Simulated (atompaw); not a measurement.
**U: PAW (atompaw) pseudisation with PBE, non-relativistic reference atom.**

uranium, PAW, made with atompaw 4.2.0.5 (PBE, non-relativistic). Core [Xe] 4f14 5d10 6s2, reference 5f3 6p6 6d1 7s0 7p0 (charge +2). Waves: 7s (bound, empty): rc 3.00 bohr; 7s channel at -0.6 Ry: rc 3.00 bohr; 6p (bound): rc 3.00 bohr; 7p (bound, empty): rc 3.00 bohr; 6d (bound): rc 3.00 bohr; 6d channel at 3.2 Ry: rc 3.00 bohr; 5f (bound): rc 3.00 bohr; 5f channel at -0.95 Ry: rc 3.00 bohr. Local part: bessel scheme, radius 2.80 bohr. Core correction: smooth core density matched at 1.65 bohr. Augmentation charge: sinc compensation charge, radius 2.60 bohr; PAW radius 3.00 bohr; waves and projectors: custom polynom2 7 10 vanderbiltortho.

**Question.** Estimate the cutoffs (Ry, on a coarse ladder) from which the occupation-weighted sum of valence levels, in a spherical-Bessel basis at the reference potential, stays within 10 and 1 mRy of its value at 400 Ry.

**Answer.** 25 Ry and 50 Ry.

**Question.** What does a ghost test show?

**Answer.** Ghost state, extra bound levels that the all-electron valence spectrum of the same l lacks: s at -44.7 eV. A true bound ghost makes a file unfit for plane-wave use.

**Question.** Is the overlap operator S = 1 + Σ q|β⟩⟨β| positive definite (Bessel basis up to 400 Ry)?

**Answer.** Yes: its lowest eigenvalue is 0.42 (s channel).

Timing: the atompaw run behind this took 0.81 s on one thread (processor not recorded).
